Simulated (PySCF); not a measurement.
**NMR parameters of In(CNMe)Et3**

In(CNMe)Et3, C8H18InN, point group C1.

Geometry:
| atom | x (Å) | y (Å) | z (Å) |
| --- | --- | --- | --- |
| In1 | -0.001 | 0.008 | -1.130 |
| C2 | -0.014 | 0.006 | 1.344 |
| N3 | -0.019 | -0.022 | 2.507 |
| C4 | -0.014 | -0.056 | 3.915 |
| H5 | -1.020 | 0.167 | 4.296 |
| H6 | 0.692 | 0.692 | 4.301 |
| H7 | 0.289 | -1.054 | 4.261 |
| C8 | 2.184 | 0.161 | -1.324 |
| C9 | 2.958 | -0.889 | -0.537 |
| H10 | 2.492 | 1.178 | -1.027 |
| H11 | 2.422 | 0.082 | -2.399 |
| H12 | 4.052 | -0.802 | -0.663 |
| H13 | 2.759 | -0.821 | 0.547 |
| H14 | 2.683 | -1.914 | -0.840 |
| C15 | -1.232 | 1.817 | -1.342 |
| C16 | -0.676 | 3.034 | -0.612 |
| H17 | -2.250 | 1.581 | -0.989 |
| H18 | -1.330 | 2.029 | -2.420 |
| H19 | -1.311 | 3.932 | -0.728 |
| H20 | -0.578 | 2.855 | 0.472 |
| H21 | 0.329 | 3.305 | -0.975 |
| C22 | -0.945 | -1.970 | -1.320 |
| C23 | -2.299 | -2.087 | -0.631 |
| H24 | -0.242 | -2.727 | -0.932 |
| H25 | -1.046 | -2.185 | -2.398 |
| H26 | -2.748 | -3.093 | -0.732 |
| H27 | -2.232 | -1.880 | 0.451 |
| H28 | -3.030 | -1.370 | -1.039 |

GIAO calculations in PySCF on the PBE0-D3(BJ)/def2-SVP structure: isolated species, scalar relativity only through the core potential, equivalent atoms averaged; basis pcSseg-1 (def2-TZVP on In).

**Question.** Give the isotropic shieldings (ppm) with PBE0, wB97X-D.

**Answer.** 
```
                              atoms                           environment   PBE0  wB97X-D
                                 N3                nitrogen bonded to 2 C   80.2     78.7
                                 C2                carbon bonded to In, N   19.5     20.4
                                 C4               carbon bonded to N, 3 H  158.6    158.0
                         C9/C16/C23               carbon bonded to C, 3 H  168.3    168.8
                         C8/C15/C22           carbon bonded to C, In, 2 H  183.2    185.3
                           H5/H6/H7      hydrogen on a carbon bonded to N  27.98    28.15
H12/H13/H14/H19/H20/H21/H26/H27/H28      hydrogen on a carbon bonded to C  30.04    30.20
            H10/H11/H17/H18/H24/H25  hydrogen on a carbon bonded to C, In  30.97    31.17
                 HOMO–LUMO gap (eV)                                     –   5.28     8.86
```

**Question.** And the chemical shifts, against references computed in the same way?

**Answer.** 
```tsv
atoms	nucleus, reference	PBE0	wB97X-D
N3	15N, NH3	185.5	185.3
C2	13C, TMS	164.9	164.1
C4	13C, TMS	25.8	26.6
C9/C16/C23	13C, TMS	16.1	15.7
C8/C15/C22	13C, TMS	1.2	-0.7
H5/H6/H7	1H, TMS	3.29	3.23
H12/H13/H14/H19/H20/H21/H26/H27/H28	1H, TMS	1.22	1.18
H10/H11/H17/H18/H24/H25	1H, TMS	0.30	0.21
```

**Question.** Which part of the shielding of N3 depends on the functional?

**Answer.** Diamagnetic: PBE0 342, wB97X-D 343 ppm; paramagnetic: PBE0 -262, wB97X-D -264 ppm. The diamagnetic part, set mainly by inner electrons, hardly moves; the paramagnetic part goes with low-lying magnetically allowed excitations and carries the spread.

In is described by an effective core potential, so it has no shielding of its own here; spin–orbit effects on the atoms bonded to it, which can be large, are absent, and the values of these neighbours are rough. Experimental scales use liquid or dissolved standards, which lie at an offset from isolated NH3 (liquid NH3: subtract about 20 ppm). Unscaled 15N shifts of sp2 nitrogen come out 20 to 40 ppm too high even then.

Wall time of the runs with 28 atoms in the input: PBE0/pcSseg-1 In:def2-TZVP NMR shielding, 75 s; wB97X-D/pcSseg-1 In:def2-TZVP NMR shielding, 77 s. They ran on 2 threads of Intel Xeon Platinum 8488C. This isn't a like-for-like benchmark. The hosts were shared, so the times are rough.
